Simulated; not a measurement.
The gadolinium ion Gd4+, configuration [Kr] 4d10 4f6 5s2 5p5 5d1 (not the ground configuration).

Method: scalar-relativistic Kohn-Sham, B86b exchange with PBE correlation, spin-unpolarised, spherical densities, finite nucleus; Fermi nuclear charge, rms radius 5.1569 fm; computed with a radial shooting solver on a logarithmic mesh with Libxc functionals.

Energy parts (hartree):
total: -11267.1319
kinetic: 12097.3218
electron-nucleus: -27375.6785
Hartree: 4259.0697
exchange-correlation: -247.8449

Orbitals (lengths in bohr, moments of r in powers of bohr):
orbital  occ.  eigenvalue (hartree)      <r^2>      <r>
1s          2             -1842.956  0.0006549  0.02191
2s          2             -305.8303    0.01028  0.09328
2p          6             -272.3749   0.008282  0.08237
3s          2             -69.24689    0.06823   0.2444
3p          6             -58.87986    0.06841   0.2430
3d         10             -45.18710    0.05748   0.2212
4s          2             -15.39642     0.3436   0.5519
4p          6             -11.97107     0.3870   0.5835
4d         10              -7.22776     0.4627   0.6320
5s          2              -3.42278      1.852    1.286
5p          5              -2.53342      2.398    1.460
4f          6              -2.06362     0.7916   0.7950
5d          1              -1.41929      4.199    1.922
6s          0              -1.20157      8.867    2.826
6p          0              -0.96056      11.77    3.254
5f          0              -0.62777      13.86    3.496

The highest occupied level is 5d at -38.621 eV. The density falls to 0.001 e/bohr^3 at r = 3.28 bohr. Summed over all electrons, <r^2> = 33.47 bohr^2, which gives a Langevin (diamagnetic) susceptibility term of -26.5 x 10^-6 cm^3/mol. The electron density at the nucleus is 6.585e+05 e/bohr^3 (large components only).

The calculation behind this took 0.16 s of wall time on one thread (processor not recorded).
